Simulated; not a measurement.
`CN(P)[CH2][AlH2]` + H₂ → `[CH3][AlH2]` + `CNP`  (hydrogenolysis of a C–N bond)

Program: an electronic-structure code. Geometries: PBE0-D4/def2-TZVP. ΔE: electronic, gas phase. CCSD(T)/CBS is the MP2 limit (def2-TZVPP, def2-QZVPP) plus CCSD(T) − MP2 in def2-TZVPP, frozen cores. This one scheme is used for every species. Each species was taken in one conformer, which may not be the lowest.

`CN(P)[CH2][AlH2]`:

```xyz
14

C     0.425   -0.894   -1.689
N     0.248   -0.396   -0.338
P     1.611    0.519    0.203
C    -1.002    0.337   -0.122
Al   -1.042    0.725    1.823
H     1.357   -1.461   -1.768
H     0.437   -0.096   -2.448
H    -0.397   -1.574   -1.923
H     2.414   -0.555    0.695
H     1.103    0.790    1.532
H    -1.089    1.228   -0.768
H    -1.833   -0.324   -0.398
H    -0.999   -0.502    2.830
H    -1.233    2.206    2.370
```

H₂:

Cartesian coordinates in Å:
```
H -0.166 -0.045 -0.331
H 0.166 0.045 0.331
```

`[CH3][AlH2]`:

Cartesian coordinates in Å:
```
C 0.172 0.655 0.585
Al -0.231 -0.758 -0.697
H -0.573 0.726 1.381
H 1.133 0.446 1.071
H 0.269 1.635 0.111
H -1.050 -2.047 -0.251
H 0.279 -0.658 -2.199
```

`CNP`:

Cartesian coordinates in Å:
```
C -0.197 -0.935 0.796
N -0.018 0.414 0.299
P -0.347 0.713 -1.341
H -1.111 -1.354 0.369
H -0.314 -0.920 1.883
H 0.629 -1.616 0.550
H 0.775 0.884 0.707
H -0.361 2.132 -1.294
H 0.942 0.682 -1.970
```

| species | CCSD(T)/CBS(def2) energy (Eh) |
| --- | --- |
| `CN(P)[CH2][AlH2]` | -719.12295 |
| H₂ | -1.17544 |
| `[CH3][AlH2]` | -283.05813 |
| `CNP` | -437.28343 |

Problem. Work out ΔE.

Solution. ΔE = (-283.05813) + (-437.28343) − (-719.12295) − (-1.17544) = -0.04317 Eh = -113.3 kJ/mol.

Largest T1 diagnostic among the species: 0.012.

From r2SCAN to r2SCAN0 (25 % exact exchange), in def2-TZVPP and without D4, ΔE moves by −6.8 kJ/mol. In def2-TZVPP, CCSD(T) changes the Hartree–Fock value by +45.0 kJ/mol (the triples alone add +9.3 kJ/mol) and MP2 changes it by +48.4 kJ/mol.

Wall times of runs on species here (2 to 14 atoms): PBE0-D4/def2-TZVPP single point (4 runs), 0.05 to 3.2 s each on 2 to 4 threads; CCSD(T)/def2-TZVPP single point (4 runs), 0.1 s to 7.2 min each on 2 to 4 threads; MP2/def2-QZVPP single point (2 runs), 11 to 27 s each on 2 to 4 threads; CCSD(T)/def2-QZVPP single point (2 runs), 0.15 s to 6.2 min each on 2 threads. The processor was Intel Xeon Platinum 8488C (where recorded). Some hosts were shared, and the program was a development build.
